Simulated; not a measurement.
A barrier at the coupled-cluster level

Start structure (CH₇NSn, singlet), relaxed at PBE0-D4/def2-TZVP:

```
10
angstrom
Sn -0.5679 0.0377 0.5264
C 1.5575 -0.1117 0.4349
N -1.2194 -0.1406 -1.3949
H -1.0101 0.6687 -1.9660
H -1.0371 1.5256 1.2530
H -1.2888 -1.2654 1.3658
H 1.9620 0.7180 -0.1457
H 1.8321 -1.0493 -0.0480
H 1.9884 -0.0826 1.4360
H -2.2168 -0.3006 -1.4615
```

The step: CH₇NSn ([CH3][SnH2][NH2]) → SnNH₃ ([NH][SnH2]) + CH₄; bonds formed: C2–H4; bonds broken: Sn1–C2, N3–H4. Program: an electronic-structure code. Basis: def2-TZVPP and def2-QZVPP. Cores are frozen in the correlated methods. Filled d shells of the heavier atoms are correlated. Core potentials replace the inner electrons of the atoms past krypton. The def2 sets are not built for correlating such inner shells, so the correlated values are less sure here. Extrapolation: Hartree–Fock as exp(−7.88 √X), correlation as X^−2.97. Energies below are by CCSD(T) at an estimated basis limit (MP2 extrapolated from triple and quadruple zeta, plus CCSD(T) − MP2 in triple zeta).

(1) What are the electronic barrier and the energy of the step, from the start structure to the end structure? (Judge from chemistry; the value comes from the calculation.)

T1 diagnostic: at most 0.022. The restricted Hartree–Fock reference is unstable towards an unrestricted one at one or more of these structures.

Answers

(1) By the calculation: Barrier 349.3 kJ/mol; step energy 197.1 kJ/mol (uphill); reverse barrier, their difference, 152.3 kJ/mol. Barrier and step energy count from the start structure, the reverse barrier from the end structure.

The saddle point: One imaginary mode of 1668i cm⁻¹.
```tsv
pair	start (Å)	saddle (Å)	end (Å)
C2–H4	3.60	1.33	1.09
Sn1–C2	2.13	2.43	3.56
N3–H4	1.01	1.49	3.60
```

Zero-point energy (harmonic, PBE0-D4): ZPE is 196.1 kJ/mol at the start and 177.4 kJ/mol at the saddle, so the barrier goes from 349.3 to 330.6 kJ/mol.

First-order rate constant out of the start structure at 898 K by transition-state theory, with harmonic vibrational free energies alone and no tunnelling: ΔA‡ = 340.4 kJ/mol, so k = (kB T/h) exp(−ΔA‡/kB T) ≈ 10^-7 s⁻¹ (an order of magnitude at best: rotation, the number of equivalent paths and anharmonicity are left out).

Labels in which every atom is bracketed show which atoms are joined, not bond orders.

For scale, one of the runs: CCSD(T)/def2-TZVPP, 210 basis functions, launched by `dft run in.yaml --threads 4 --pin off --events-out ev --progress --plain --max-ram 9574MiB`. The run took 85 s on 4 CPU threads of an Arm Neoverse V1 (shared host), with 3.2 GiB of host memory at its peak.
